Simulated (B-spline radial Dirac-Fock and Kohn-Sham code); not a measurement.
Ionisation of each subshell: Bh

System: the free bohrium atom, configuration [Rn] 5f14 6d7 (not the ground configuration); nuclear rms radius 5.9733 fm (A = 270).

Level of theory: Dirac-Fock energy differences between relaxed states, corrected for Breit and QED terms; a B-spline atomic structure program. The model has no electron correlation. Energies are counted from the vacuum level. Subshells whose hole state is unreliable or did not converge are left out.

All terms are in eV, carry their sign (relaxation lowers the binding energy) and add up to the binding energy; ⟨r⟩ is the mean radius of the orbital in the initial state.

| subshell | −ε (Koopmans) | relaxation | Breit | self-energy | vacuum polarisation | binding energy | ⟨r⟩ (bohr) |
| --- | --- | --- | --- | --- | --- | --- | --- |
| 1s | 170238.2 | -126.42 | -828.05 | -655.09 | 210.12 | 168838.7 | 0.011 |
| 2s | 34051.6 | -76.79 | -112.43 | -120.59 | 38.58 | 33780.3 | 0.044 |
| 2p1/2 | 33020.7 | -84.18 | -187.31 | -22.06 | 8.06 | 32735.2 | 0.035 |
| 2p3/2 | 24623.8 | -73.87 | -85.32 | -11.04 | -1.02 | 24452.5 | 0.047 |
| 3s | 9099.3 | -46.22 | -23.85 | -28.13 | 9.27 | 9010.4 | 0.116 |
| 3p1/2 | 8618.4 | -48.37 | -39.78 | -5.95 | 2.17 | 8526.4 | 0.108 |
| 3p3/2 | 6594.1 | -42.70 | -16.97 | -3.20 | -0.32 | 6531.0 | 0.130 |
| 3d3/2 | 5858.3 | -47.12 | -16.36 | 1.45 | -0.36 | 5795.9 | 0.111 |
| 3d5/2 | 5495.1 | -45.44 | -10.90 | 0.60 | -0.33 | 5439.0 | 0.117 |
| 4s | 2576.4 | -25.04 | -6.04 | -7.93 | 2.64 | 2540.0 | 0.249 |
| 4p1/2 | 2346.6 | -25.45 | -10.17 | -1.56 | 0.61 | 2310.1 | 0.245 |
| 4p3/2 | 1775.1 | -22.43 | -3.65 | -0.82 | -0.11 | 1748.0 | 0.285 |
| 4d3/2 | 1418.2 | -23.08 | -3.11 | 0.43 | -0.11 | 1392.3 | 0.277 |
| 4d5/2 | 1321.1 | -22.26 | -1.71 | 0.21 | -0.10 | 1297.2 | 0.289 |
| 4f5/2 | 852.0 | -23.78 | -0.49 | 0.44 | -0.09 | 828.1 | 0.269 |
| 4f7/2 | 824.3 | -23.35 | 0.15 | 0.34 | -0.08 | 801.4 | 0.274 |
| 5s | 650.1 | -12.85 | -1.52 | -2.23 | 0.75 | 634.2 | 0.501 |
| 5p1/2 | 549.2 | -12.57 | -2.53 | -0.40 | 0.16 | 533.9 | 0.512 |
| 5p3/2 | 393.7 | -10.74 | -0.72 | -0.20 | -0.03 | 382.0 | 0.593 |
| 5d5/2 | 221.7 | -9.53 | -0.15 | 0.06 | -0.03 | 212.0 | 0.663 |
| 5f5/2 | 47.82 | -7.70 | 0.12 | 0.08 | -0.01 | 40.31 | 0.818 |
| 5f7/2 | 43.47 | -7.44 | 0.22 | 0.06 | -0.01 | 36.29 | 0.840 |
| 6s | 110.2 | -5.06 | -0.29 | -0.51 | 0.17 | 104.5 | 1.072 |
| 6p1/2 | 75.03 | -4.51 | -0.45 | -0.09 | 0.04 | 70.02 | 1.161 |
| 6p3/2 | 45.10 | -3.19 | -0.08 | -0.03 | -0.01 | 41.80 | 1.416 |
| 6d | 6.37 | -1.36 | 0.00 | 0.00 | 0.00 | 5.02 | 2.421 |

For the deepest level, K (1s), the Breit terms make up -0.490 % of the binding energy, QED -0.264 % and orbital relaxation -0.075 %.

Spin-orbit splittings: 2p 8282.6 eV, 3p 1995.5 eV, 3d 356.9 eV, 4p 562.0 eV, 4d 95.16 eV, 4f 26.71 eV, 5p 151.9 eV.

Values without a named source are computed, but for edge energies of neutral atoms, which are taken from tables.
